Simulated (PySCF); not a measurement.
## Electron correlation in Rn⁺ (radon, charge +1)

[Xe] 4f14 5d10 6s2 6p4 6d1, one real determinant (an excited configuration). All numbers are calculated (PySCF 2.14, a scalar-relativistic core potential, in aug-cc-pVTZ-PP with ECP60MDF). Frozen: 5s2 5p6 5d10; 7 electrons correlated.

| level | correlation energy (mhartree) |
| --- | --- |
| CCSD | -102.83 |
| (T) | -3.70 |
| CCSD(T) | -106.53 |

Diagnostics: T1 = 0.0070, D1 = 0.0164, largest double amplitude 0.112.

The real determinant used has ⟨L²⟩ near 8 against 12 for a pure F term, so it mixes terms. Spin-orbit coupling is strong in this species (close to jj coupling), so the high-spin LS determinant is a model state, not a physical level. The outer electron is Rydberg-like, and this basis confines it to a smaller radius and binds it less than a complete one would.

Cost of the coupled-cluster step: roughly 1.4 core-seconds, for 7 correlated electrons.

Iterations:

```
CC2 = 0
CCSD nocc = (np.int64(5), np.int64(2)), nmo = (46, 46)
frozen orbitals [[0, 1, 2, 3, 4, 5, 6, 7, 8], [0, 1, 2, 3, 4, 5, 6, 7, 8]]
max_cycle = 100
direct = 0
conv_tol = 1e-08
conv_tol_normt = 1e-06
diis_space = 8
diis_start_cycle = 0
Init t2, MP2 energy = -0.0852532329390064
Init E_corr(UCCSD) = -0.0852532329400673
cycle = 1  E_corr(UCCSD) = -0.09766707335669  dE = -0.0124138404  norm(t1,t2) = 0.0414776
cycle = 2  E_corr(UCCSD) = -0.100444802641015  dE = -0.00277772928  norm(t1,t2) = 0.0192723
cycle = 3  E_corr(UCCSD) = -0.102143322172221  dE = -0.00169851953  norm(t1,t2) = 0.0139866
cycle = 4  E_corr(UCCSD) = -0.102504802622628  dE = -0.00036148045  norm(t1,t2) = 0.010028
cycle = 5  E_corr(UCCSD) = -0.10282853075752  dE = -0.000323728135  norm(t1,t2) = 0.00360181
cycle = 6  E_corr(UCCSD) = -0.102825732783529  dE = 2.79797399e-06  norm(t1,t2) = 0.000555549
cycle = 7  E_corr(UCCSD) = -0.10282488867353  dE = 8.44109999e-07  norm(t1,t2) = 0.000183368
cycle = 8  E_corr(UCCSD) = -0.102825808002289  dE = -9.19328759e-07  norm(t1,t2) = 5.09686e-05
cycle = 9  E_corr(UCCSD) = -0.102825197297795  dE = 6.10704495e-07  norm(t1,t2) = 1.15039e-05
cycle = 10  E_corr(UCCSD) = -0.102825405390139  dE = -2.08092345e-07  norm(t1,t2) = 2.44055e-06
cycle = 11  E_corr(UCCSD) = -0.102825412020316  dE = -6.63017662e-09  norm(t1,t2) = 5.14481e-07
UCCSD converged
E(UCCSD) = -286.8508341292158  E_corr = -0.1028254120203159
UCCSD(T) correction = -0.00370008468006083
```

The reference is one real determinant that mixes LS terms of this configuration.

Spin-orbit coupling is strong in this species, so the high-spin LS determinant is a model state.
